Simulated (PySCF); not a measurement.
A mixed set of molecules. Method used: TDDFT CAM-B3LYP/def2-SVPD, vertical, gas phase, core orbitals frozen in the response in PySCF 2.14.0, density-fitted response routines. Geometries: PBE0-D3(BJ)/def2-SVP; one conformer of each isolated species. Triplets are in the Tamm–Dancoff approximation. Atoms past krypton carry core potentials; spin–orbit coupling is left out.

**Question.** Rank by computed HOMO–LUMO gap, lowest first.
A. `CO[As](OC)OC`
B. `C#[C][GeH2][SH]`
C. `[O+]#[C-]->[Ag][Cl]`
D. `C=C[BH2-][PH3+]`

**Answer.** C (7.32 eV), D (8.92 eV), B (9.05 eV), A (9.50 eV).

| SMILES | gap (eV) | T1 (eV) | α (au) | S1 (eV) | LUMO (eV) | HOMO (eV) | S1 mainly |
| --- | --- | --- | --- | --- | --- | --- | --- |
| [O+]#[C-]->[Ag][Cl] | 7.32 | 4.54 | 56.4 | 4.67 | -1.70 | -9.01 | H-1/H→L/L+1 (≥96%) |
| C=C[BH2-][PH3+] | 8.92 | 4.12 | 72.1 | 6.41 | 0.71 | -8.21 | H→L (72%) |
| C#[C][GeH2][SH] | 9.05 | 4.90 | 74.1 | 5.64 | 0.27 | -8.78 | H→L (77%) |
| CO[As](OC)OC | 9.50 | 5.11 | 81.9 | 6.25 | 0.86 | -8.64 | H→L (89%) |

H and L stand for HOMO and LUMO. A slash joins orbitals within 0.01 eV of each other, whose weights are summed (≥ marks a lower bound).

- `[O+]#[C-]->[Ag][Cl]`: for S1 the Löwdin share of silver is 9% in HOMO-1 and 22% in LUMO.
- `C=C[BH2-][PH3+]`: Löwdin shares by element: HOMO carbon 69%, boron 8%, phosphorus 7% (atoms not listed hold the other 16%); LUMO phosphorus 25%, hydrogen 21% or more, boron 14%, carbon 10% or more (atoms not listed hold the other 31%).
- `C#[C][GeH2][SH]`: Löwdin shares by element: HOMO sulfur 78%, germanium 8%, hydrogen 6% or more; LUMO sulfur 31%, carbon 30%, germanium 24% (atoms not listed hold the other 16%).
- `CO[As](OC)OC`: Löwdin shares by element: HOMO oxygen 56%, arsenic 32%; LUMO (one of a set within 0.03 eV) arsenic 39%, oxygen 32% (atoms not listed hold the other 29%).

Run times: 4 timed runs behind this (TDDFT CAM-B3LYP/def2-SVPD; inputs of 4 to 16 atoms) took 8.2 s to 3 min of wall time each, on one thread of AMD EPYC (where recorded). Some hosts were shared, so the times are rough.
